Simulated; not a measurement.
Effect of the nuclear size on the fermium ion Fm+, [Rn] 5f12 7s1. All-electron calculation, Dirac Kohn-Sham, LDA (Slater exchange, Perdew-Wang correlation), spin-unpolarised, spherical densities, finite nucleus; open shells are shared between the two j in proportion to 2j + 1; Fermi nuclear charge, rms radius 5.89 fm. Program: a radial shooting solver on a logarithmic mesh with Libxc functionals. The rms radius is varied about that value; shifts are against it.

rms radius (fm)  total energy shift (eV)  density at nucleus (e/bohr^3)  1s1/2 shift (meV)  2s1/2 shift (meV)  5p1/2 shift (meV)  6s1/2 shift (meV)  6p1/2 shift (meV)  7s1/2 shift (meV)  7p1/2 (empty) shift (meV)
4.8847                              -253                      1.379e+07             -95100             -17500              -30.0              -61.9              -2.93              -5.29                      0.809
5.4085                              -122                      1.285e+07             -46000              -8480              -14.5              -30.0              -1.42              -2.56                      0.391
5.8852                                 0                      1.212e+07              0.000              0.000              0.000              0.000              0.000              0.000                      0.000
6.3384                               119                      1.151e+07              44900               8260               14.2               29.2               1.40               2.49                     -0.380
6.9504                               284                       1.08e+07             107000              19700               34.1               69.5               3.35               5.94                     -0.904

Slopes of the eigenvalues against <r^2> in GHz/fm^2, as finite differences over the two radii next to the reference (eigenvalue slopes, not the field-shift constants of lines): 1s1/2 2010000, 2s1/2 371000, 5p1/2 637, 6s1/2 1310, 6p1/2 62.4, 7s1/2 112, 7p1/2 (empty) -17.1.

Cost: 5 timed runs behind this took 0.17 to 0.18 s of wall time each (median 0.17 s), on one thread (processor not recorded).
